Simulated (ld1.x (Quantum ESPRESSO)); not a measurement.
Building the TM potential for fermium (PBE, scalar-relativistic).

- Element: Fm
- Generator: ld1.x (Quantum ESPRESSO) 7.5
- Type: norm-conserving Troullier–Martins (Kleinman–Bylander form)
- Functional: PBE
- Relativity: scalar-relativistic
- Frozen core: [Xe] 4f14 5d10 5f11
- Valence charge: 11
- Reference configuration: 6s2 6p6 6d0 7s0 7p0 (charge +3)
- Partial waves: 6s (bound): rc 1.45 bohr; 6p (bound): rc 2.75 bohr; 6d (bound, empty): rc 2.65 bohr
- Local potential: all-electron potential smoothed inside 1.95 bohr (lloc = -1)
- Core correction: Bessel-smoothed model core, default radius (core density twice the valence density)

All-electron outer shells of the reference configuration (PBE, scalar-relativistic, ld1.x):

```csv
shell,level (eV),outermost node (bohr),outermost maximum (bohr)
6s,-89.55,0.66,1.13
6p,-53.06,0.76,1.38
5f,-34.84,0.37,0.81
7s,-24.59,1.46,2.67
6d,-23.52,0.90,1.93
7p,-17.14,1.84,3.43
```

**Question.** Estimate the cutoffs (Ry, on a coarse ladder) from which the occupation-weighted sum of valence levels, in a spherical-Bessel basis at the reference potential, stays within 10 and 1 mRy of its value at 400 Ry.

**Answer.** 70 Ry and 120 Ry.

**Question.** What does a ghost test show?

**Answer.** No extra level below or beside the all-electron valence levels (s, p, d, f tested).

**Question.** Which valence shell sets the plane-wave cutoff?

**Answer.** 6s: its level needs 120 Ry to come within 1 mRy, against 15 Ry for 6p.

**Question.** Tests: 6s2 6p6 6d1 7s2 7p0; 6s2 6p6 6d1 7s1 7p0; 6s2 6p6 6d1 7s0 7p0; 6s2 6p6 6d1 7s1 7p1; 6s2 6p5 6d1 7s2 7p0; 6s1 6p6 6d1 7s2 7p0; 6s2 6p6 6d2 7s1 7p0. Which has the largest error in its energy relative to the reference configuration, and how large is it?

**Answer.** 6s1 6p6 6d1 7s2 7p0, with -1048 meV (all-electron minus pseudo) on +29.76 eV.

Timing: the run behind this needed 2.8 s of wall time on one thread (processor not recorded).
